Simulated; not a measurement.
## Nudged elastic band run: Cl2H5OPSn

The input (input.yaml):

```yaml
crystal:
  periodic: [false, false, false]
  atoms:
    - { symbol: Sn, position_ang: [-0.82003, -0.593606, -0.307775] }
    - { symbol: O, position_ang: [-0.775807, -0.241535, 1.592504] }
    - { symbol: H, position_ang: [-0.209123, 0.456776, 1.894964] }
    - { symbol: Cl, position_ang: [1.381968, -0.721955, -1.090675] }
    - { symbol: Cl, position_ang: [-1.784553, 1.23084, -1.404141] }
    - { symbol: H, position_ang: [-1.668582, -2.01264, -0.625451] }
    - { symbol: P, position_ang: [2.028966, 2.238831, 1.795884] }
    - { symbol: H, position_ang: [2.274151, 3.28657, 2.70792] }
    - { symbol: H, position_ang: [2.365183, 2.960664, 0.63303] }
    - { symbol: H, position_ang: [3.276524, 1.598655, 1.950738] }
basis:
  gaussian: { orbitals: def2-SVP }
hamiltonian:
  xc: hf
neb:
  order_check: false
  images: 7
  f_tol: 0.03
  max_iterations: 60
  final_atoms:
    - { symbol: Sn, position_ang: [0.61163409, 0.36873073, -0.22165645] }
    - { symbol: O, position_ang: [-0.51236541, 0.84090259, 2.34589313] }
    - { symbol: H, position_ang: [-0.7546117, 0.1688943, 2.96677839] }
    - { symbol: Cl, position_ang: [1.49084285, 0.00690225, -2.39569777] }
    - { symbol: Cl, position_ang: [-1.56009689, 1.19133846, -0.69110576] }
    - { symbol: H, position_ang: [0.46697293, -1.18855426, 0.42327146] }
    - { symbol: P, position_ang: [2.01965346, 2.17433235, 0.79131553] }
    - { symbol: H, position_ang: [2.49385857, 1.36374721, 1.84499641] }
    - { symbol: H, position_ang: [3.11862739, 1.954723, -0.06669757] }
    - { symbol: H, position_ang: [-1.30581829, 1.32158337, 2.14990062] }
  initial_path:
    images:
      - { positions_ang: [[-0.82003, -0.593606, -0.307775], [-0.775807, -0.241535, 1.592504], [-0.209123, 0.456776, 1.894964], [1.381968, -0.721955, -1.090675], [-1.784553, 1.23084, -1.404141], [-1.668582, -2.01264, -0.625451], [2.028966, 2.238831, 1.795884], [2.274151, 3.28657, 2.70792], [2.365183, 2.960664, 0.63303], [3.276524, 1.598655, 1.950738]] }
      - { positions_ang: [[-0.62253066, -0.44658589, -0.2225139], [-0.58807778, -0.15989001, 1.77974986], [-0.39258278, 0.30489706, 2.09375922], [1.59631908, -0.57070828, -1.01063958], [-1.61269598, 1.41483638, -1.26432185], [-1.47648525, -1.86378767, -0.59139984], [1.89552385, 2.21850438, 1.55090521], [2.34888545, 2.89234865, 2.437103], [2.2758944, 2.924579, 0.39160022], [2.64444669, 1.4884064, 1.98275565]] }
      - { positions_ang: [[-0.42503131, -0.29956579, -0.13725279], [-0.40034857, -0.07824503, 1.96699573], [-0.57604257, 0.15301811, 2.29255443], [1.81067015, -0.41946156, -0.93060416], [-1.44083897, 1.59883275, -1.12450271], [-1.28438851, -1.71493534, -0.55734868], [1.7620817, 2.19817776, 1.30592642], [2.42361989, 2.49812729, 2.166286], [2.1866058, 2.88849401, 0.15017044], [2.01236938, 1.37815779, 2.01477331]] }
      - { positions_ang: [[-0.22753197, -0.15254568, -0.05199169], [-0.21261935, 0.00339996, 2.15424159], [-0.75950235, 0.00113917, 2.49134965], [2.02502123, -0.26821485, -0.85056874], [-1.26898195, 1.78282913, -0.98468356], [-1.09229176, -1.56608302, -0.52329752], [1.62863955, 2.17785115, 1.06094764], [2.49835434, 2.10390594, 1.895469], [2.0973172, 2.85240901, -0.09125934], [1.38029207, 1.26790919, 2.04679096]] }
      - { positions_ang: [[-0.03003262, -0.00552558, 0.03326941], [-0.02489014, 0.08504494, 2.34148746], [-0.94296214, -0.15073978, 2.69014486], [2.23937231, -0.11696813, -0.77053332], [-1.09712493, 1.96682551, -0.84486442], [-0.90019502, -1.41723069, -0.48924636], [1.49519739, 2.15752453, 0.81596885], [2.57308879, 1.70968459, 1.62465201], [2.0080286, 2.81632402, -0.33268912], [0.74821476, 1.15766058, 2.07880862]] }
      - { positions_ang: [[0.13038406, 0.0880385, -0.03046205], [-0.14675896, 0.27400935, 2.34258888], [-0.89587453, -0.07083126, 2.75930325], [2.05223994, -0.08600053, -1.17682443], [-1.21286792, 1.77295375, -0.80642475], [-0.55840303, -1.36006158, -0.2611169], [1.62631141, 2.16172648, 0.80980552], [2.55328123, 1.62320024, 1.67973811], [2.2856783, 2.60092376, -0.26619123], [0.2347065, 1.19864128, 2.09658162]] }
      - { positions_ang: [[0.29080073, 0.18160258, -0.09419352], [-0.26862777, 0.46297377, 2.3436903], [-0.84878692, 0.00907726, 2.82846163], [1.86510758, -0.05503294, -1.58311554], [-1.32861091, 1.57908199, -0.76798509], [-0.21661104, -1.30289247, -0.03298745], [1.75742543, 2.16592844, 0.80364219], [2.53347368, 1.5367159, 1.73482421], [2.56332799, 2.38552351, -0.19969334], [-0.27880176, 1.23962197, 2.11435462]] }
      - { positions_ang: [[0.45121741, 0.27516666, -0.15792498], [-0.39049659, 0.65193818, 2.34479171], [-0.80169931, 0.08898578, 2.89762001], [1.67797521, -0.02406535, -1.98940666], [-1.4443539, 1.38521022, -0.72954542], [0.12518094, -1.24572336, 0.19514201], [1.88853945, 2.17013039, 0.79747886], [2.51366613, 1.45023156, 1.78991031], [2.84097769, 2.17012325, -0.13319546], [-0.79231003, 1.28060267, 2.13212762]] }
      - { positions_ang: [[0.61163409, 0.36873073, -0.22165645], [-0.51236541, 0.84090259, 2.34589313], [-0.7546117, 0.1688943, 2.96677839], [1.49084285, 0.00690225, -2.39569777], [-1.56009689, 1.19133846, -0.69110576], [0.46697293, -1.18855426, 0.42327146], [2.01965346, 2.17433235, 0.79131553], [2.49385857, 1.36374721, 1.84499641], [3.11862739, 1.954723, -0.06669757], [-1.30581829, 1.32158337, 2.14990062]] }
```

Run as:

```bash
$ dft run input.yaml --threads 2 --pin off --max-ram 3072MiB --backend cpu --events-out ev --progress --plain --runs-dir out
```

Output, in part (warnings, iteration lines):

```
NEB end point (image 0): max|allowed force component| = 2.893e-2 eV/Å (the criterion of neb.relax_end_points is 1.000e-2)
NEB end point (image 8): max|allowed force component| = 1.849e-2 eV/Å (the criterion of neb.relax_end_points is 1.000e-2)
NEB iter   1: max|band force component| = 2.115e2 eV/Å  barrier→ = 42.6240 eV  barrier← = 43.0119 eV  Δτ_max = 0.2000 Å  (299 SCF iters)
NEB iter   2: max|band force component| = 3.821e1 eV/Å  barrier→ = 7.7127 eV  barrier← = 8.1006 eV  Δτ_max = 0.2000 Å  (222 SCF iters)
NEB iter   3: max|band force component| = 2.491e1 eV/Å  barrier→ = 4.1414 eV  barrier← = 4.5292 eV  Δτ_max = 0.1989 Å  (214 SCF iters)
NEB iter   4: max|band force component| = 1.176e1 eV/Å  barrier→ = 2.6526 eV  barrier← = 3.0405 eV  Δτ_max = 0.2000 Å  (212 SCF iters)
NEB iter   5: max|band force component| = 1.645e1 eV/Å  barrier→ = 2.5231 eV  barrier← = 2.9110 eV  Δτ_max = 0.1000 Å  (201 SCF iters)
NEB iter   6: max|band force component| = 2.662e0 eV/Å  barrier→ = 2.4115 eV  barrier← = 2.7994 eV  Δτ_max = 0.2000 Å  (193 SCF iters)
NEB iter   7: max|band force component| = 2.969e0 eV/Å  barrier→ = 2.1140 eV  barrier← = 2.5019 eV  Δτ_max = 0.0995 Å  (195 SCF iters)
NEB iter   8: max|band force component| = 2.708e0 eV/Å  barrier→ = 1.7755 eV  barrier← = 2.1634 eV  Δτ_max = 0.1033 Å  (187 SCF iters)
NEB iter   9: max|band force component| = 2.085e0 eV/Å  barrier→ = 1.5974 eV  barrier← = 1.9853 eV  Δτ_max = 0.1014 Å  (194 SCF iters)
NEB iter  10: max|band force component| = 1.631e0 eV/Å  barrier→ = 1.2297 eV  barrier← = 1.6176 eV  Δτ_max = 0.1006 Å  (187 SCF iters)
NEB iter  11: max|band force component| = 8.836e-1 eV/Å  barrier→ = 0.9005 eV  barrier← = 1.2884 eV  Δτ_max = 0.1010 Å  (186 SCF iters)
NEB iter  12: max|band force component| = 7.467e-1 eV/Å  barrier→ = 0.8119 eV  barrier← = 1.1998 eV  Δτ_max = 0.1008 Å  (188 SCF iters)
NEB iter  13: max|band force component| = 1.011e0 eV/Å  barrier→ = 0.8748 eV  barrier← = 1.2627 eV  CI = image 5  Δτ_max = 0.2000 Å  (187 SCF iters)
NEB iter  14: max|band force component| = 1.127e0 eV/Å  barrier→ = 1.0588 eV  barrier← = 1.4467 eV  CI = image 5  Δτ_max = 0.2000 Å  (191 SCF iters)
NEB iter  15: max|band force component| = 1.619e0 eV/Å  barrier→ = 1.1902 eV  barrier← = 1.5781 eV  CI = image 5  Δτ_max = 0.1995 Å  (200 SCF iters)
NEB iter  16: max|band force component| = 1.979e0 eV/Å  barrier→ = 1.5343 eV  barrier← = 1.9222 eV  CI = image 5  Δτ_max = 0.1007 Å  (205 SCF iters)
NEB iter  17: max|band force component| = 1.854e0 eV/Å  barrier→ = 1.6421 eV  barrier← = 2.0300 eV  CI = image 5  Δτ_max = 0.2000 Å  (187 SCF iters)
NEB iter  18: max|band force component| = 1.737e0 eV/Å  barrier→ = 1.9180 eV  barrier← = 2.3059 eV  CI = image 5  Δτ_max = 0.1967 Å  (203 SCF iters)
NEB iter  19: max|band force component| = 1.055e0 eV/Å  barrier→ = 2.0156 eV  barrier← = 2.4035 eV  CI = image 5  Δτ_max = 0.1974 Å  (203 SCF iters)
NEB iter  20: max|band force component| = 7.768e-1 eV/Å  barrier→ = 2.0898 eV  barrier← = 2.4776 eV  CI = image 5  Δτ_max = 0.2000 Å  (196 SCF iters)
NEB iter  21: max|band force component| = 3.206e0 eV/Å  barrier→ = 2.0427 eV  barrier← = 2.4306 eV  CI = image 5  Δτ_max = 0.1014 Å  (194 SCF iters)
NEB iter  22: max|band force component| = 4.361e-1 eV/Å  barrier→ = 2.0317 eV  barrier← = 2.4196 eV  CI = image 5  Δτ_max = 0.1965 Å  (197 SCF iters)
NEB iter  23: max|band force component| = 1.806e0 eV/Å  barrier→ = 2.0270 eV  barrier← = 2.4148 eV  CI = image 5  Δτ_max = 0.1011 Å  (197 SCF iters)
NEB iter  24: max|band force component| = 3.650e-1 eV/Å  barrier→ = 2.0231 eV  barrier← = 2.4110 eV  CI = image 5  Δτ_max = 0.2000 Å  (188 SCF iters)
NEB iter  25: max|band force component| = 2.538e-1 eV/Å  barrier→ = 2.0223 eV  barrier← = 2.4102 eV  CI = image 5  Δτ_max = 0.2000 Å  (197 SCF iters)
NEB iter  26: max|band force component| = 5.424e-1 eV/Å  barrier→ = 2.0218 eV  barrier← = 2.4096 eV  CI = image 5  Δτ_max = 0.0995 Å  (196 SCF iters)
NEB iter  27: max|band force component| = 6.755e-1 eV/Å  barrier→ = 2.0213 eV  barrier← = 2.4092 eV  CI = image 5  Δτ_max = 0.0501 Å  (195 SCF iters)
NEB iter  28: max|band force component| = 2.364e-1 eV/Å  barrier→ = 2.0212 eV  barrier← = 2.4091 eV  CI = image 5  Δτ_max = 0.1009 Å  (192 SCF iters)
NEB iter  29: max|band force component| = 2.600e-1 eV/Å  barrier→ = 2.0207 eV  barrier← = 2.4086 eV  CI = image 5  Δτ_max = 0.0508 Å  (190 SCF iters)
NEB iter  30: max|band force component| = 1.200e-1 eV/Å  barrier→ = 2.0205 eV  barrier← = 2.4084 eV  CI = image 5  Δτ_max = 0.0505 Å  (191 SCF iters)
NEB iter  31: max|band force component| = 8.524e-1 eV/Å  barrier→ = 2.0201 eV  barrier← = 2.4080 eV  CI = image 5  Δτ_max = 0.0251 Å  (194 SCF iters)
NEB iter  32: max|band force component| = 2.067e-1 eV/Å  barrier→ = 2.0198 eV  barrier← = 2.4077 eV  CI = image 5  Δτ_max = 0.0500 Å  (193 SCF iters)
NEB iter  33: max|band force component| = 5.179e-2 eV/Å  barrier→ = 2.0196 eV  barrier← = 2.4075 eV  CI = image 5  Δτ_max = 0.0999 Å  (191 SCF iters)
NEB iter  34: max|band force component| = 5.259e-1 eV/Å  barrier→ = 2.0194 eV  barrier← = 2.4073 eV  CI = image 5  Δτ_max = 0.0501 Å  (189 SCF iters)
NEB iter  35: max|band force component| = 1.354e-1 eV/Å  barrier→ = 2.0192 eV  barrier← = 2.4071 eV  CI = image 5  Δτ_max = 0.1003 Å  (192 SCF iters)
NEB iter  36: max|band force component| = 7.207e-1 eV/Å  barrier→ = 2.0191 eV  barrier← = 2.4069 eV  CI = image 5  Δτ_max = 0.0501 Å  (190 SCF iters)
NEB iter  37: max|band force component| = 3.337e-1 eV/Å  barrier→ = 2.0189 eV  barrier← = 2.4068 eV  CI = image 5  Δτ_max = 0.0997 Å  (192 SCF iters)
NEB iter  38: max|band force component| = 2.150e0 eV/Å  barrier→ = 2.0189 eV  barrier← = 2.4068 eV  CI = image 5  Δτ_max = 0.0506 Å  (189 SCF iters)
NEB iter  39: max|band force component| = 2.885e-1 eV/Å  barrier→ = 2.0187 eV  barrier← = 2.4066 eV  CI = image 5  Δτ_max = 0.1010 Å  (188 SCF iters)
NEB iter  40: max|band force component| = 1.768e-1 eV/Å  barrier→ = 2.0187 eV  barrier← = 2.4066 eV  CI = image 5  Δτ_max = 0.0990 Å  (192 SCF iters)
NEB iter  41: max|band force component| = 2.235e-1 eV/Å  barrier→ = 2.0187 eV  barrier← = 2.4066 eV  CI = image 5  Δτ_max = 0.0504 Å  (192 SCF iters)
NEB iter  42: max|band force component| = 1.393e-1 eV/Å  barrier→ = 2.0187 eV  barrier← = 2.4066 eV  CI = image 5  Δτ_max = 0.0503 Å  (186 SCF iters)
NEB iter  43: max|band force component| = 4.703e-1 eV/Å  barrier→ = 2.0186 eV  barrier← = 2.4065 eV  CI = image 5  Δτ_max = 0.0251 Å  (194 SCF iters)
NEB iter  44: max|band force component| = 1.692e-1 eV/Å  barrier→ = 2.0186 eV  barrier← = 2.4065 eV  CI = image 5  Δτ_max = 0.0501 Å  (194 SCF iters)
NEB iter  45: max|band force component| = 3.242e-1 eV/Å  barrier→ = 2.0186 eV  barrier← = 2.4065 eV  CI = image 5  Δτ_max = 0.0251 Å  (190 SCF iters)
NEB iter  46: max|band force component| = 8.832e-2 eV/Å  barrier→ = 2.0184 eV  barrier← = 2.4063 eV  CI = image 5  Δτ_max = 0.0504 Å  (194 SCF iters)
NEB iter  47: max|band force component| = 1.291e-1 eV/Å  barrier→ = 2.0173 eV  barrier← = 2.4051 eV  CI = image 5  Δτ_max = 0.0251 Å  (190 SCF iters)
NEB iter  48: max|band force component| = 1.097e-1 eV/Å  barrier→ = 2.0186 eV  barrier← = 2.4065 eV  CI = image 5  Δτ_max = 0.0251 Å  (195 SCF iters)
NEB iter  49: max|band force component| = 5.234e-2 eV/Å  barrier→ = 2.0185 eV  barrier← = 2.4064 eV  CI = image 5  Δτ_max = 0.0501 Å  (194 SCF iters)
NEB iter  50: max|band force component| = 1.031e-1 eV/Å  barrier→ = 2.0177 eV  barrier← = 2.4056 eV  CI = image 5  Δτ_max = 0.0504 Å  (193 SCF iters)
NEB iter  51: max|band force component| = 2.160e-1 eV/Å  barrier→ = 2.0170 eV  barrier← = 2.4049 eV  CI = image 5  Δτ_max = 0.0251 Å  (190 SCF iters)
NEB iter  52: max|band force component| = 1.815e-1 eV/Å  barrier→ = 2.0168 eV  barrier← = 2.4047 eV  CI = image 5  Δτ_max = 0.0250 Å  (195 SCF iters)
NEB iter  53: max|band force component| = 2.084e-1 eV/Å  barrier→ = 2.0169 eV  barrier← = 2.4048 eV  CI = image 5  Δτ_max = 0.0250 Å  (193 SCF iters)
NEB iter  54: max|band force component| = 2.505e-1 eV/Å  barrier→ = 2.0167 eV  barrier← = 2.4045 eV  CI = image 5  Δτ_max = 0.0126 Å  (194 SCF iters)
NEB iter  55: max|band force component| = 2.851e-1 eV/Å  barrier→ = 2.0156 eV  barrier← = 2.4035 eV  CI = image 5  Δτ_max = 0.0250 Å  (195 SCF iters)
NEB iter  56: max|band force component| = 3.677e-1 eV/Å  barrier→ = 2.0127 eV  barrier← = 2.4006 eV  CI = image 5  Δτ_max = 0.0505 Å  (188 SCF iters)
NEB iter  57: max|band force component| = 3.968e-1 eV/Å  barrier→ = 2.0179 eV  barrier← = 2.4058 eV  CI = image 5  Δτ_max = 0.1003 Å  (190 SCF iters)
NEB iter  58: max|band force component| = 4.376e-1 eV/Å  barrier→ = 2.0404 eV  barrier← = 2.4283 eV  CI = image 5  Δτ_max = 0.1450 Å  (187 SCF iters)
NEB iter  59: max|band force component| = 5.833e-1 eV/Å  barrier→ = 2.0351 eV  barrier← = 2.4230 eV  CI = image 5  Δτ_max = 0.1965 Å  (188 SCF iters)
NEB iter  60: max|band force component| = 3.013e-1 eV/Å  barrier→ = 2.0220 eV  barrier← = 2.4099 eV  CI = image 5  Δτ_max = 0.1033 Å  (198 SCF iters)
Error: NEB band did not converge after 60 iterations: max|band force component| = 3.01e-1 eV/Å (threshold 3.0e-2); raise `neb.max_iterations` in a new run, which can start from the last band evaluated (`neb.initial_path`, with `crystal.atoms` and `neb.final_atoms` set to its first and last images), …
```

The run ended unconverged. The band didn't meet its force threshold, so its energies are provisional: the largest band force was still 0.30 eV/Å, and over the last iterations the top moved between 2.02 and 2.04 eV. Neighbouring images lie up to 2.5 Å apart, so the band is torn or far too coarse. The orbitals stay closed-shell, which can raise the energy where a bond breaks towards radicals; this wasn't checked here.

Final band (atoms are numbered from 1 in the order of the input):

| image | path coordinate (Å) | energy (eV) | Sn1–O2 (Å) | P7–H10 (Å) | Sn1–P7 (Å) |
| --- | --- | --- | --- | --- | --- |
| 0 | 0.00 | 0.00 | 1.93 | 1.41 | 4.53 |
| 1 | 2.53 | 0.09 | 1.94 | 1.41 | 4.91 |
| 2 | 5.06 | 0.12 | 1.94 | 1.41 | 5.51 |
| 3 | 7.59 | 0.11 | 1.94 | 1.41 | 5.45 |
| 4 | 10.12 | 0.11 | 1.93 | 1.42 | 4.81 |
| 5 | 12.65 | 2.02 | 2.14 | 1.59 | 2.66 |
| 6 | 14.99 | -0.25 | 2.91 | 2.90 | 2.52 |
| 7 | 17.32 | -0.35 | 2.87 | 3.20 | 2.51 |
| 8 | 19.65 | -0.39 | 2.84 | 3.69 | 2.50 |

Time of the run: 17 min on 2 threads of Arm Neoverse V1 (shared host), peak memory 0.32 GiB.
